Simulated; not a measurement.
cis-Ni(NH3)2(tfac)2 (C₁₀H₁₄F₆N₂NiO₄) was relaxed with PBE-D4 (def2-SVP) in these states: charge +1 quartet, neutral triplet. The geometries follow in no particular order.

Single mean-field runs in def2-SVP are fitted with def2-universal-jkfit.

A:

```tsv
atom	x (Å)	y (Å)	z (Å)
Ni1	-0.492	-0.631	-0.996
N2	-2.365	-0.630	-1.949
H3	-2.301	-0.215	-2.889
H4	-2.993	-0.020	-1.405
H5	-2.838	-1.540	-2.035
N6	0.333	-2.100	-2.258
H7	0.249	-1.965	-3.276
H8	-0.060	-3.025	-2.028
H9	1.341	-2.157	-2.049
O10	-1.197	0.699	0.351
C11	-1.088	0.513	1.605
C12	-1.209	1.709	2.504
C13	-0.844	-0.774	2.195
C14	-0.861	-1.983	1.473
C15	-0.768	-3.324	2.238
F16	-1.886	-4.039	2.025
F17	-0.615	-3.142	3.562
F18	0.286	-4.021	1.775
O19	-0.976	-2.121	0.214
H20	-1.638	2.566	1.954
H21	-0.185	1.978	2.844
H22	-1.806	1.490	3.411
H23	-0.753	-0.833	3.287
O24	0.012	0.869	-2.209
C25	0.765	1.836	-1.860
C26	0.723	3.080	-2.703
C27	1.631	1.793	-0.719
C28	1.837	0.647	0.068
C29	2.826	0.720	1.254
F30	2.099	0.737	2.403
F31	3.581	1.830	1.224
F32	3.622	-0.353	1.275
O33	1.270	-0.487	-0.055
H34	-0.089	3.736	-2.318
H35	0.474	2.826	-3.750
H36	1.667	3.654	-2.659
H37	2.247	2.676	-0.503
```

B:

Cartesian coordinates in Å:
```
Ni 0.767 0.539 -0.806
N 0.401 2.016 -2.244
H 0.729 2.924 -1.887
H -0.626 2.070 -2.297
H 0.750 1.891 -3.203
N 2.800 0.189 -1.204
H 3.452 0.944 -1.451
H 2.815 -0.514 -1.957
H 3.168 -0.273 -0.362
O -1.219 0.626 -0.339
C -1.978 -0.390 -0.442
C -3.230 -0.383 0.409
C -1.720 -1.532 -1.257
C -0.569 -1.705 -2.036
C -0.457 -2.968 -2.912
F -0.367 -2.622 -4.219
F -1.510 -3.809 -2.787
F 0.660 -3.662 -2.599
O 0.446 -0.943 -2.147
H -3.571 0.656 0.572
H -2.965 -0.811 1.400
H -4.046 -0.996 -0.019
H -2.471 -2.330 -1.276
O 1.125 2.080 0.468
C 0.893 2.014 1.716
C 0.824 3.335 2.456
C 0.663 0.814 2.449
C 0.686 -0.473 1.889
C 0.302 -1.663 2.793
F -0.918 -2.135 2.422
F 0.226 -1.343 4.107
F 1.183 -2.674 2.668
O 0.944 -0.824 0.696
H -0.175 3.791 2.285
H 1.576 4.035 2.044
H 0.969 3.225 3.548
H 0.442 0.899 3.520
```

**Question.** Judge from the bond lengths which geometry belongs to which state (an estimate).

**Answer.** A is the charge +1 quartet (Ni1–O19 1.980 Å, Ni1–O24 1.994 Å, Ni1–O33 2.003 Å); B is the neutral triplet (Ni1–O19 2.024 Å, Ni1–O24 2.031 Å, Ni1–O33 2.036 Å).

The name describes the triplet; other states may take another shape.

Timing: of two timed runs behind this (PBE-D4/def2-SVP relaxation; inputs of 37 atoms), the shorter took 90 s of wall time and the longer 2 min, on one NVIDIA H100 GPU, with 2 threads of AMD EPYC 7R13. Launch command: `dft run in.yaml --threads 2 --pin off --events-out ev --progress --plain --max-ram 22528MiB --backend cuda --devices 0, --max-vram 18GiB`. The hosts and some GPUs were shared, and the program was a development build.
